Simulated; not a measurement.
All-electron atom: U1.3+ in [Hg] 5f3 6p(up 3, down 2.7) 7s2 (fractional occupations, a model configuration).

Calculated with a radial shooting solver on a logarithmic mesh with Libxc functionals: scalar-relativistic Kohn-Sham, BLYP, spin-polarised, spherical densities, point nucleus; open shells are filled with parallel spins first (spin-orbit coupling, left out, can overturn this in heavy ions).

Energy parts (eV):
part                       energy
total                  -761370.15
kinetic                 896718.42
electron-nucleus      -1927562.84
Hartree                 282339.83
exchange-correlation    -12865.55

Orbitals (lengths in bohr, moments of r in powers of bohr; <r^-3> diverges for s and p1/2):
| orbital | occ. | eigenvalue (eV) | <r^-3> |
|---|---|---|---|
| 1s up | 1 | -116131.1 | - |
| 1s down | 1 | -116131.1 | - |
| 2s up | 1 | -21722.06 | - |
| 2s down | 1 | -21722.05 | - |
| 2p up | 3 | -18035.29 | 47550 |
| 2p down | 3 | -18035.27 | 47550 |
| 3s up | 1 | -5492.010 | - |
| 3s down | 1 | -5491.740 | - |
| 3p up | 3 | -4469.228 | 11530 |
| 3p down | 3 | -4468.947 | 11530 |
| 3d up | 5 | -3585.147 | 1281 |
| 3d down | 5 | -3584.928 | 1281 |
| 4s up | 1 | -1407.039 | - |
| 4s down | 1 | -1406.849 | - |
| 4p up | 3 | -1073.145 | 3032 |
| 4p down | 3 | -1072.984 | 3031 |
| 4d up | 5 | -738.1945 | 306.7 |
| 4d down | 5 | -738.0198 | 306.6 |
| 4f up | 7 | -383.1586 | 68.44 |
| 4f down | 7 | -382.8888 | 68.44 |
| 5s up | 1 | -321.0635 | - |
| 5s down | 1 | -320.1452 | - |
| 5p up | 3 | -218.0618 | 714.5 |
| 5p down | 3 | -216.8386 | 718.3 |
| 5d up | 5 | -110.0065 | 58.62 |
| 5d down | 5 | -108.4426 | 59.08 |
| 5f up | 3 | -14.2868 | 5.650 |
| 5f down | 0 | -12.5903 | 5.545 |
| 6s up | 1 | -59.0526 | - |
| 6s down | 1 | -57.2324 | - |
| 6p up | 3 | -33.9592 | 119.4 |
| 6p down | 2.7 | -32.4935 | 115.7 |
| 7s up | 1 | -12.0289 | - |
| 7s down | 1 | -11.7440 | - |

The highest occupied level is 7s down at -11.744 eV. The configuration is held as typed, so some empty levels lie below it. Spin moment in Bohr magnetons: 3.3. The density falls to 0.001 e/bohr^3 at r = 4.90 bohr.

Cost: the calculation behind this took 0.4 s on one thread (processor not recorded).
